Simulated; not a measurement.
CH2Cl, charge +1, singlet, geometry from GFN2-xTB (a state made from the parent by changing its charge); PBE/def2-SVP.

The input:
Input:
```yaml
crystal:
  periodic: [false, false, false]
  atoms:
    - {symbol: C, position_ang: [-1.02179729, 0.00441857, -0.05802083]}
    - {symbol: Cl, position_ang: [0.54796997, -0.00236959, 0.03111544]}
    - {symbol: H, position_ang: [-1.58802518, 0.94412265, -0.09525762]}
    - {symbol: H, position_ang: [-1.59668052, -0.93035099, -0.08557986]}
basis:
  gaussian:
    orbitals: def2-SVP
hamiltonian:
  xc: pbe
total_charge: 1
```

The log (banner, timings and long lists left out):

```
Functional definition: PBE
469 factors; their error is unknown
mean field evaluation 1: about -13563.3946 eV, gradient 5.3e1 eV
mean field evaluation 2: about -13551.6462 eV, gradient 7.9e1 eV
mean field evaluation 4: about -13570.3134 eV, gradient 4.4e0 eV
mean field evaluation 8: about -13570.3474 eV, gradient 8.5e-2 eV
mean field -13570.34736851 eV, -498.7010674810 hartree, gradient 4.8e-5 eV, S^2 0.000000; 0 other end points of the search recorded, 0 dependent functions left out
reference -13570.34738761 eV, -498.7010681827 hartree; 12, 12 occupied and 30, 30 virtual orbitals, 469 factors
Total energy: -13570.34738761 eV, -498.7010681827 hartree
```
